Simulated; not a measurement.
Spin gap: PBE against PBE0 for 6 heavier d-metal (4d or 5d) species (kcal/mol; each level at its own relaxed geometries; where no basis is named, def2-TZVP with def2 ECPs; DFT functionals carry a dispersion term only where D3 is named).

```csv
species,quantity,PBE,B3LYP (VWN5),PBE0,PBE − PBE0
RhH3,quintet above singlet,90.9,84.6,83.7,+7.2
ZrN,quartet above doublet,41.6,38.2,36.6,+5.0
OW,quintet above triplet,14.6,19.2,10.9,+3.7
OsH4,triplet above singlet,23.0,20.3,19.5,+3.5
RuH4,quintet above singlet,56.8,51.5,50.5,+6.4
[TaO]+,quintet above triplet,86.7,80.2,77.2,+9.5
```

Over these rows PBE lies above PBE0 in 6 and below it in 0. Mean signed difference +5.90 kcal/mol (median +5.70), mean absolute 5.90 kcal/mol. Range: +3.5 (OsH4) to +9.5 ([TaO]+); nearest: OsH4.

Energies are electronic, between relaxed structures, without zero-point terms. PBE0 is itself an approximate functional, so these are differences between two approximations. How the rows were picked: each rests on the lowest structure that PBE0 found for a species, and only if it has the bonds drawn (isomer and cluster sets apart). 27 such values of this class stand on points that pass the checks (modes over 15 cm⁻¹, clear bonding, no singlet with degenerate open orbitals and, where defined, T1 under 0.022 for singlets or 0.03 for open shells and <S²> within 0.1 of the pure value); species with a large T1 in CCSD(T) are not taken. For 18 of them PBE reaches like points (same bonds, angles within 12°, torsions within 30°, angle sums at three-coordinate atoms within 8°; open shells and d metals also within 0.045 Å and 12 % in the top mode, and no diatomic both longer by over 0.015 Å and stiffer by over 3 % at one level) that pass too; the other 9 are left out, so the spread may be understated. These 6, one a species, are a random draw from those not tabulated elsewhere. Differences are taken before rounding.

Spin–orbit coupling is left out, which matters for heavy atoms.
